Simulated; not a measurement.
All-electron atom: Ts in [Rn] 5f14 6d10 7s2 7p5 (a chosen configuration; the ground configuration is not known).

Method: scalar-relativistic Kohn-Sham, exchange-only LDA, spin-polarised, spherical densities, finite nucleus; open shells are filled with parallel spins first (spin-orbit coupling, left out, can overturn this in heavy ions); Fermi nuclear charge, rms radius 6.13 fm (estimated from 0.836 A^(1/3) + 0.57 fm); computed with a radial shooting solver on a logarithmic mesh with Libxc functionals.

Energy parts (eV):
total: -1438133.57
kinetic: 1986857.46
electron-nucleus: -3908071.53
Hartree: 502280.00
exchange: -19199.50

Orbitals (lengths in bohr, moments of r in powers of bohr; r(max) is where P^2 peaks; r(90%) holds 90 % of the orbital's charge):
orbital,occ.,eigenvalue (eV),r(90%),<r^4>,r(max)
1s up,1,-217113.7,0.0173,4.642e-08,0.004623
1s down,1,-217113.7,0.0173,4.642e-08,0.004623
2s up,1,-45237.10,0.0601,5.459e-06,0.03129
2s down,1,-45237.09,0.0601,5.459e-06,0.03129
2p up,3,-32813.44,0.0647,7.370e-06,0.02997
2p down,3,-32813.43,0.0647,7.370e-06,0.02997
3s up,1,-12266.29,0.147,0.0001971,0.09156
3s down,1,-12266.29,0.147,0.0001971,0.09156
3p up,3,-8973.748,0.166,0.0003178,0.1018
3p down,3,-8973.742,0.166,0.0003178,0.1018
3d up,5,-7159.896,0.159,0.0002613,0.08482
3d down,5,-7159.890,0.159,0.0002613,0.08482
4s up,1,-3592.956,0.303,0.003655,0.2034
4s down,1,-3592.948,0.303,0.003655,0.2034
4p up,3,-2529.868,0.348,0.006348,0.2320
4p down,3,-2529.860,0.348,0.006348,0.2320
4d up,5,-1841.847,0.367,0.007757,0.2352
4d down,5,-1841.838,0.367,0.007757,0.2352
4f up,7,-1227.192,0.358,0.006843,0.1972
4f down,7,-1227.183,0.358,0.006843,0.1972
5s up,1,-983.3214,0.582,0.05080,0.4029
5s down,1,-983.3071,0.582,0.05080,0.4029
5p up,3,-624.0689,0.686,0.09767,0.4683
5p down,3,-624.0538,0.686,0.09767,0.4683
5d up,5,-368.7002,0.781,0.1624,0.5138
5d down,5,-368.6815,0.781,0.1624,0.5138
6s up,1,-205.0200,1.15,0.7782,0.7830
6s down,1,-204.9827,1.15,0.7781,0.7830
5f up,7,-138.6120,0.931,0.3256,0.5558
5f down,7,-138.5878,0.931,0.3255,0.5558
6p up,3,-101.8992,1.45,1.945,0.9536
6p down,3,-101.8522,1.45,1.941,0.9536
6d up,5,-30.0483,1.98,6.749,1.181
6d down,5,-29.8957,1.97,6.634,1.180
7s up,1,-23.7662,2.68,22.84,1.677
7s down,1,-23.3403,2.67,22.44,1.672
7p up,3,-5.5778,4.29,149.2,2.382
7p down,2,-4.9466,4.36,159.2,2.373

The highest occupied level is 7p down at -4.947 eV. The spin density at the nucleus is -72.48 e/bohr^3 (1s -2.22, 2s 0.92, 3s 0.43, 4s -0.03, 5s 0.03, 6s -0.78, 7s -70.84). The density falls to 0.001 e/bohr^3 at r = 4.90 bohr.

Run on one thread of a shared host, so times are rough (Arm Neoverse N1): 0.47 s of CPU time, 0.47 s wall, 14 iterations on 2440 mesh points.
